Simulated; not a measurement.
cis-NiCl2(CO)2 (NiC₂Cl₂O₂), relaxed as a singlet with RKS PBE0-D4/def2-SVP, starting from the GFN2-xTB geometry. Force threshold 0.02 eV/Å.

The restricted singlet is unstable towards broken spin symmetry in Hartree–Fock (as tested in another run); at PBE0-D4/def2-SVP this wasn't settled. The relaxation made no stability test and no search for a lower SCF solution. No other spin state of charge 0 was run. Another isomer (singlet) lies 0.22 eV lower at PBE0-D4/def2-TZVP; other spin states weren't run for this one.

Start:

```xyz
7

C    -1.0810   -0.2851   -1.1434
C     1.1815    1.0384    0.2935
Cl    1.1093   -0.3045    1.9628
Cl   -1.3887   -1.7596    0.3614
Ni   -0.0292   -0.2258    0.2560
O    -1.7682   -0.3237   -2.0580
O     1.9764    1.8603    0.3279
```

```csv
step,energy (eV),largest force component (eV/Å),SCF passes
1,-72218.8237,2.835,20
2,-72219.3041,1.412,24
3,-72219.5398,0.326,25
4,-72219.5624,0.143,25
5,-72219.5627,0.040,19
6,-72219.5627,0.010,19
```

Force components are those of the run's own axes.

End:

```xyz
7

C    -1.0026   -0.1687   -1.1872
C     1.1248    1.0722    0.1698
Cl    1.0749   -0.4965    2.1647
Cl   -1.4048   -1.9430    0.5826
Ni   -0.0386   -0.2861    0.3223
O    -1.6151   -0.1029   -2.1349
O     1.8615    1.9249    0.0828
```

By distances, no bond broke or formed. The bond that changes most is Cl4–Ni5, from 2.05 to 2.16 Å (atoms count from 1).

No frequencies were taken in this run, so the end may be a saddle point.

Run time 12 s (4 threads of Arm Neoverse V2 on a shared host).
